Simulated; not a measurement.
Ionisation ladder of nobelium, from No XLV to No LXVI. Each ion is in the ground configuration listed by NIST, and IE = E(next ion) - E(this ion). Method: non-relativistic Kohn-Sham, TPSS, spin-polarised, spherical densities, point nucleus; open shells are filled with parallel spins first (spin-orbit coupling, left out, can overturn this in heavy ions); meta-GGA in the generalised Kohn-Sham scheme; relativity is left out, which matters for an element this heavy; computed with a radial shooting solver on a logarithmic mesh with Libxc functionals.

species     configuration  IE, Delta-SCF (eV)  -e(HOMO) (eV)     HOMO  IE, NIST (eV)    kind  error (eV)
No XLV     [Kr] 4d10 4f12              2274.3         2235.1  4f down           2110  theory      +164.3
No XLVI    [Kr] 4d10 4f11              2353.5         2313.8  4f down           2200  theory      +153.5
No XLVII   [Kr] 4d10 4f10              2433.5         2393.3  4f down           2290  theory      +143.5
No XLVIII   [Kr] 4d10 4f9              2514.3         2473.7  4f down           2380  theory      +134.3
No XLIX     [Kr] 4d10 4f8              2595.8         2554.9  4f down           2470  theory      +125.8
No L        [Kr] 4d10 4f7              2700.0         2658.0    4f up           2570  theory      +130.0
No LI       [Kr] 4d10 4f6              2784.6         2742.2    4f up           2680  theory      +104.6
No LII      [Kr] 4d10 4f5              2870.1         2827.3    4f up           2760  theory      +110.1
No LIII     [Kr] 4d10 4f4              2956.4         2913.2    4f up           2860  theory       +96.4
No LIV      [Kr] 4d10 4f3              3043.6         2999.9    4f up           2950  theory       +93.6
No LV       [Kr] 4d10 4f2              3131.4         3087.4    4f up           3050  theory       +81.4
No LVI      [Kr] 4d10 4f1              3220.1         3175.6    4f up           3140  theory       +80.1
No LVII         [Kr] 4d10              3639.2         3599.0       4d           3627  theory       +12.2
No LVIII         [Kr] 4d9              3719.7         3679.4  4d down           3705  theory       +14.7
No LIX           [Kr] 4d8              3800.5         3760.1  4d down           3790  theory       +10.5
No LX            [Kr] 4d7              3881.6         3841.0  4d down           3878  theory        +3.6
No LXI           [Kr] 4d6              3962.7         3922.1  4d down           3962  theory        +0.7
No LXII          [Kr] 4d5              4066.8         4025.1    4d up           4045  theory       +21.8
No LXIII         [Kr] 4d4              4150.3         4108.5    4d up           4234  theory       -83.7
No LXIV          [Kr] 4d3              4234.2         4192.2    4d up           4320  theory       -85.8
No LXV           [Kr] 4d2              4318.2         4276.1    4d up           4413  theory       -94.8
No LXVI          [Kr] 4d1              4402.3         4360.2    4d up           4500  theory       -97.7

Reference values: NIST Atomic Spectra Database (exp. = measured, semi-emp. = semi-empirical, theory = theoretical value adopted there). The ionisation energy per charge of the ion left behind rises most, in proportion, at No LVII ([Kr] 4d10), from 57.501 to 63.845 eV. Relativity is left out here, which matters for elements this heavy. Open shells are spherical and high-spin; term and fine-structure splittings are not resolved.

Time and hardware: 23 timed runs behind this took 0.14 to 0.24 s of wall time each (median 0.2 s), on one thread (processor not recorded).
